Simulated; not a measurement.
A nudged elastic band was laid between two geometries of CH$_{6}$BClS (10 atoms, charge 0, multiplicity 1).

Theory: RKS PBE/def2-SVP.

```yaml
movable_images: 8
climbing_image: no
spring: 5.0 eV/Å²
optimiser: quadratic models (default)
start_path: through a guess of the saddle point
force_threshold: 0.03 eV/Å
iteration_limit: 60
end_points: relaxed
```

Image 0:

```xyz
10
Properties=species:S:1:pos:R:3
B 0.131 0.093 0.220
Cl 0.218 -0.829 1.814
C 1.413 -0.010 -0.722
H 1.456 -1.048 -1.118
H 1.366 0.663 -1.604
H 2.374 0.164 -0.193
H -0.978 0.052 -0.297
S 0.047 2.161 0.787
H 1.102 2.207 1.655
H -0.845 2.024 1.811
```

Image 9:

```xyz
10
Properties=species:S:1:pos:R:3
B 0.105 0.909 -0.366
Cl -0.374 -0.933 2.682
C 1.420 0.157 -0.749
H 1.360 -0.856 -0.289
H 1.474 -0.020 -1.844
H 2.361 0.630 -0.407
H -0.981 0.592 -0.814
S -0.017 2.290 0.788
H 1.304 2.408 1.119
H -0.369 0.299 2.233
```

(1) What changes between the two ends?

(2) Give the energies along the band, and the barrier.

(3) What is the geometry of the highest image?

## Answers

(1) Bonds broken: B1–Cl2, S8–H10. Bonds formed: Cl2–H10. CH6BClS becomes CH5BS + ClH.

(2) It converged. The highest image is number 4 of 0 to 9, 0.49 eV above the first end and 0.36 eV above the last; the last end lies 0.14 eV above the first. No image climbed, so the highest image needn't sit at the top of the path. The orbitals stay closed-shell, which can raise the energy where a bond breaks towards radicals; this wasn't checked here.

| image | path coordinate (Å) | energy (eV) | B1–Cl2 (Å) | S8–H10 (Å) | Cl2–H10 (Å) |
| --- | --- | --- | --- | --- | --- |
| 0 | 0.00 | 0.00 | 1.84 | 1.36 | 3.04 |
| 1 | 0.46 | 0.02 | 1.84 | 1.36 | 2.88 |
| 2 | 0.91 | 0.06 | 1.85 | 1.36 | 2.61 |
| 3 | 1.37 | 0.19 | 1.91 | 1.39 | 2.12 |
| 4 | 1.82 | 0.49 | 2.11 | 1.59 | 1.64 |
| 5 | 2.28 | 0.42 | 2.52 | 1.98 | 1.37 |
| 6 | 2.73 | 0.22 | 2.98 | 2.26 | 1.32 |
| 7 | 3.19 | 0.15 | 3.38 | 2.43 | 1.31 |
| 8 | 3.64 | 0.14 | 3.55 | 2.47 | 1.31 |
| 9 | 4.10 | 0.14 | 3.59 | 2.49 | 1.31 |

(3) 
```xyz
10
Properties=species:S:1:pos:R:3
B 0.015 0.380 0.075
Cl -0.085 -0.625 1.930
C 1.385 0.056 -0.641
H 1.426 -1.024 -0.891
H 1.479 0.614 -1.598
H 2.278 0.292 -0.024
H -1.063 0.161 -0.440
S -0.143 2.195 0.895
H 1.189 2.422 1.094
H -0.197 1.006 1.952
```

The run took 3.3 min on 2 threads of Intel(R) Xeon(R) Platinum 8259CL CPU @ 2.50GHz (Skylake/Cascade Lake) (shared host), peak memory 0.16 GiB.
